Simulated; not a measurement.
C4H5F3, SMILES `FC1CC(F)(F)C1`, relaxed with RKS PBE0-D4/def2-TZVP in the Gaussian-basis code of the program from a PBE-D4/def2-SVP geometry. The force threshold is 0.005 eV/Å; the program also tests the step.

Charge 0, multiplicity 1.

Start:

```xyz
12

F    -1.587   -1.597    0.227
C    -0.361   -0.976    0.311
C     0.188   -0.388   -1.011
C     0.566    0.867   -0.207
F     1.884    0.852    0.173
F     0.324    2.073   -0.787
C    -0.365    0.439    0.939
H     0.353   -1.668    0.807
H    -0.650   -0.168   -1.701
H     1.004   -0.912   -1.542
H     0.008    0.577    1.972
H    -1.364    0.900    0.819
```

| step | energy (eV) | largest force (eV/Å) | largest move (Å) |
| --- | --- | --- | --- |
| 1 | -12372.2241 | 0.559 | 0.000 |
| 2 | -12372.2650 | 0.201 | 0.018 |
| 3 | -12372.2696 | 0.026 | 0.009 |
| 4 | -12372.2697 | 0.011 | 0.002 |
| 5 | -12372.2697 | 0.014 | 0.004 |
| 6 | -12372.2697 | 0.005 | 0.001 |
| 7 | -12372.2697 | 0.004 | 0.003 |

End:

```xyz
12

F    -1.579   -1.577    0.220
C    -0.353   -0.969    0.311
C     0.189   -0.386   -1.002
C     0.559    0.860   -0.206
F     1.868    0.864    0.163
F     0.314    2.055   -0.782
C    -0.359    0.434    0.934
H     0.332   -1.664    0.799
H    -0.634   -0.169   -1.684
H     0.995   -0.905   -1.519
H     0.011    0.565    1.948
H    -1.343    0.891    0.818
```

Run time 36 s (4 threads of an Intel Xeon Platinum 8259CL on a shared host); peak host memory 0.78 GiB.
